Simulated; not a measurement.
Two members of one family (V(III)(chelate)3), computed with an electronic-structure code in the gas phase. HOMO and LUMO are taken over both spins. Binding counts from free atoms in the multiplicity of their measured ground term, without zero-point energy. Singlets are spin-restricted. The spins of the ions were chosen, not always searched. Names give formal oxidation states. A dash marks a value that wasn't run or was left out as unsound. The structures are stationary points that may keep the symmetry of their start. Remarks come from the PBE and PBE0 runs and from stability tests at other levels; not every state was tested.

First: V(S2CMe)3 (triplet, charge 0, PBE-D4/def2-SVP geometry; oxidised ion doublet).

```xyz
22

V     0.000    0.014   -0.023
S     1.079    0.681    2.044
C     2.306    1.268    1.010
C     3.562    1.876    1.561
S     2.076    1.088   -0.672
H     3.989    2.612    0.853
H     3.373    2.355    2.542
H     4.320    1.079    1.717
S    -2.131   -0.619    0.943
C    -2.555    1.007    0.638
C    -3.889    1.553    1.053
S    -1.385    2.003   -0.106
H    -4.201    2.382    0.387
H    -4.660    0.758    1.058
H    -3.817    1.961    2.084
S     0.948   -2.214   -0.154
C     0.251   -2.229   -1.713
C     0.328   -3.446   -2.587
S    -0.583   -0.829   -2.221
H     0.318   -3.166   -3.658
H     1.231   -4.044   -2.357
H    -0.559   -4.090   -2.401
```

```csv
level,HOMO (eV),LUMO (eV),gap (eV),vertical IE (eV),binding per atom (eV)
PBE-D4/def2-SVP,-4.59,-4.09,0.50,–,–
PBE-D4/def2-TZVP,-4.64,-4.17,0.47,6.91,–
B3LYP-D4/6-31G,-6.43,-3.21,3.22,–,3.89
PBE0-D4/def2-SVP,-6.54,-2.85,3.70,–,4.21
PBE0-D4/def2-TZVP,-6.53,-2.86,3.67,7.57,–
```

Metal–donor distances: 6 × S 2.42 to 2.43 Å. Remarks: restricted SCF unstable in HF (singlet).

Second: fac-V(acnac)3 (triplet, charge 0, PBE-D4/def2-SVP geometry; oxidised ion doublet).

Cartesian coordinates in Å:
```
V -0.013 0.049 0.279
O 1.442 -0.803 1.289
C 1.548 -2.037 1.660
C 2.952 -2.491 1.987
C 0.465 -2.916 1.796
C -0.900 -2.516 1.653
C -1.971 -3.453 2.167
N -1.232 -1.341 1.143
H 3.000 -3.549 2.301
H 3.603 -2.340 1.100
H 3.369 -1.852 2.793
H 0.664 -3.930 2.168
H -1.752 -4.503 1.883
H -2.972 -3.185 1.776
H -2.014 -3.422 3.277
H -2.238 -1.139 1.200
O 1.226 1.308 -0.590
C 1.829 1.249 -1.725
C 2.696 2.442 -2.059
C 1.724 0.171 -2.627
C 0.962 -1.000 -2.391
C 0.979 -2.107 -3.423
N 0.231 -1.173 -1.286
H 3.182 2.357 -3.049
H 2.082 3.366 -2.032
H 3.478 2.561 -1.280
H 2.290 0.230 -3.566
H 1.632 -1.867 -4.284
H -0.045 -2.301 -3.808
H 1.340 -3.055 -2.969
H -0.243 -2.085 -1.254
O -0.364 1.392 1.715
C -0.938 2.535 1.666
C -0.709 3.441 2.856
C -1.779 2.949 0.609
C -2.145 2.109 -0.468
C -3.192 2.592 -1.451
N -1.620 0.897 -0.647
H -1.272 4.391 2.788
H -0.997 2.910 3.786
H 0.374 3.665 2.942
H -2.254 3.937 0.677
H -3.540 3.617 -1.223
H -4.075 1.917 -1.443
H -2.784 2.583 -2.484
H -2.020 0.400 -1.451
```

Task: What does the change do? Estimate second minus first.

Result: 
| level | Δ HOMO (eV) | Δ LUMO (eV) | Δ gap (eV) | Δ vertical IE (eV) | Δ binding per atom (eV) |
| --- | --- | --- | --- | --- | --- |
| PBE-D4/def2-SVP | 1.60 | 1.61 | 0.01 | – | – |
| PBE-D4/def2-TZVP | 1.52 | 1.56 | 0.04 | -1.53 | – |
| B3LYP-D4/6-31G | 2.18 | 2.14 | -0.04 | – | 0.58 |
| PBE0-D4/def2-SVP | 1.64 | 1.70 | 0.06 | – | 0.46 |
| PBE0-D4/def2-TZVP | 1.57 | 1.65 | 0.07 | -1.55 | – |

Metal–donor distances: 3 × O 1.97 to 2.00 Å, 3 × N 2.00 to 2.04 Å. Remarks: restricted SCF unstable at other levels (singlet).

Wall times with 22 to 46 atoms in the input: PBE-D4/def2-TZVP single point (5 runs), 8 to 87 s each on 2 to 8 threads, plus one NVIDIA H100 GPU for 3 of the runs; PBE-D4/def2-SVP single point (2 runs), 7 to 17 s each on 2 to 8 threads, plus one NVIDIA H100 GPU for one of the runs; PBE0-D4/def2-TZVP single point (5 runs), 14 s to 11 min each on 2 to 8 threads, plus one NVIDIA H100 GPU for 3 of the runs; B3LYP-D4/6-31G single point (2 runs), 12 to 25 s each on 2 to 8 threads, plus one NVIDIA H100 GPU for one of the runs; PBE0-D4/def2-SVP single point (2 runs), 9.1 to 38 s each on 2 to 8 threads, plus one NVIDIA H100 GPU for one of the runs; PBE-D4/def2-SVP relaxation (2 runs), 50 s to 1.9 min each on 2 to 8 threads, plus one NVIDIA H100 GPU for one of the runs. They ran on 2 to 8 threads of AMD EPYC 7R13 or Arm Neoverse N1, plus one NVIDIA H100 GPU for 10 of the runs. The times give a sense of scale, and aren't a controlled comparison. The hosts and some GPUs were shared, so the times are rough. The program was a development build.
